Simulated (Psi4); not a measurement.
Someone meant to run Psi4 with SCAN/6-31G on C2H3N3, charge +1, doublet, at a GFN2-xTB geometry (a state made from the parent by changing its charge; the spin is typed, not shown lowest).

Here is a job for Psi4.
```
memory 2 GB

molecule mol {
1 4
C 
N  1 1.325056
C  2 1.331248 1 109.768193
N  3 1.320826 2 106.704986 1 -0.000000
N  1 1.302791 2 106.473033 3 -0.000000
H  1 1.074508 5 126.258521 4 -180.000000
H  3 1.075685 4 128.435289 5 -180.000000
H  4 1.018151 3 131.787228 7 -0.000000
}

set basis 6-31g
set reference uks

energy('scan')
print_variables()
```

It wrote (shortened):

```
   => Loading Basis Set <=

    Name: 6-31G
    Role: ORBITAL
    Keyword: BASIS

         ---------------------------------------------------------
                                   SCF
               by Justin Turney, Rob Parrish, Andy Simmonett
                          and Daniel G. A. Smith
                              UKS Reference
         ---------------------------------------------------------

  ==> Geometry <==

    Molecular point group: cs
    Full point group: Cs

    Geometry (in Angstrom), charge = 1, multiplicity = 4:

       Center              X                  Y                   Z               Mass
    ------------   -----------------  -----------------  -----------------  -----------------
         C           -0.939035255237     0.687732846639     0.000000000000    12.000000000000
         N           -0.939035255237    -0.637323153361     0.000000000000    14.003074004430
         C            0.313760529398    -1.087571928489     0.000000000000    12.000000000000
         N            1.098920822264    -0.025449225228     0.000000000000    14.003074004430
         N            0.310280478843     1.057157515905     0.000000000000    14.003074004430
         H           -1.794136340824     1.338401407038     0.000000000000     1.007825032230
         H            0.593827827583    -2.126157759180     0.000000000000     1.007825032230
         H            2.112695828471     0.068846562540     0.000000000000     1.007825032230

  Running in cs symmetry.

  Rotational constants: A =      0.36753  B =      0.32306  C =      0.17193 [cm^-1]
  Rotational constants: A =  11018.29904  B =   9684.97551  C =   5154.35160 [MHz]
  Nuclear repulsion =  167.336880976711456

  Charge       = 1
  Multiplicity = 4
  Electrons    = 35
  Nalpha       = 19
  Nbeta        = 16

  ==> Algorithm <==

  SCF Algorithm Type is DF.
  DIIS enabled.
  MOM disabled.
  Fractional occupation disabled.
  Guess Type is SAD.
  Energy threshold   = 1.00e-06
  Density threshold  = 1.00e-06
  Integral threshold = 1.00e-12

  ==> Primary Basis <==

  Basis Set: 6-31G
    Blend: 6-31G
    Number of shells: 31
    Number of basis functions: 51
    Number of Cartesian functions: 51
    Spherical Harmonics?: false
    Max angular momentum: 1

  ==> DFT Potential <==

   => LibXC <=

    Version 7.1.2
    S. Lehtola, C. Steigemann, M. J. T. Oliveira, and M. A. L. Marques,  SoftwareX 7, 1–5 (2018) (10.1016/j.softx.2017.11.002)

   => Composite Functional: SCAN <=

[...]

   @Spin Contamination Metric:   2.978030858E-02
   @S^2 Expected:                3.750000000E+00
   @S^2 Observed:                3.779780309E+00
   @S   Expected:                1.500000000E+00
   @S   Observed:                1.500000000E+00

    Orbital Energies [Eh]
    ---------------------

    Alpha Occupied:

[...]
       4App   -0.338671

    Alpha Virtual:

[...]
    Beta Occupied:

[...]
      14Ap    -0.535591

    Beta Virtual:

[...]
    Final Occupation by Irrep:
             Ap   App
    DOCC [    14,    2 ]
    SOCC [     1,    2 ]
    NA   [    15,    4 ]
    NB   [    14,    2 ]

  @DF-UKS Final Energy:  -241.50364363553101

   => Energetics <=

    Nuclear Repulsion Energy =            167.3368809767114556
    One-Electron Energy =                -647.5145140525403349
    Two-Electron Energy =                 271.0302141449162150
    DFT Exchange-Correlation Energy =     -32.3562247046183202
    Empirical Dispersion Energy =           0.0000000000000000
    VV10 Nonlocal Energy =                  0.0000000000000000
    Total Energy =                       -241.5036436355310059

  UHF NO Occupations:
  HONO-2 :   15 Ap 1.0000000
  HONO-1 :    3App 1.0000000
  HONO-0 :    4App 1.0000000
  LUNO+0 :    5App 0.0094522
  LUNO+1 :   16 Ap 0.0016207
  LUNO+2 :   17 Ap 0.0010978
  LUNO+3 :    6App 0.0010755

Computation Completed

Properties will be evaluated at   0.000000,   0.000000,   0.000000 [a0]

Properties computed using the SCF density matrix

 Multipole Moments:

 ------------------------------------------------------------------------------------
     Multipole            Electronic (a.u.)      Nuclear  (a.u.)        Total (a.u.)
 ------------------------------------------------------------------------------------

 L = 1.  Multiply by 2.5417464519 to convert [e a0] to [Debye]
 Dipole X            :         -0.3061431            0.8539697            0.5478266
 Dipole Y            :          0.4033953           -0.6751015           -0.2717062
 Dipole Z            :          0.0000000            0.0000000            0.0000000
 Magnitude           :                                                    0.6115049

 ------------------------------------------------------------------------------------

  Variable Map:
  ----------------------------------------------------------------------------
[...]
  Array Variable Map:
  ----------------------------------------------------------------------------
[...]
[...]
```

Question: Why isn't this the intended calculation, and what should change?

Answer: The multiplicity was typed as 4. The run ends without an error, but with the wrong result: -241.50364 Eh against -241.68833 Eh for the correct input (115.9 kcal/mol). Signs: <S^2> 3.78 in place of 0.76. Mend: 1 2.
```diff
 molecule mol {
-1 4
+1 2
 C
```
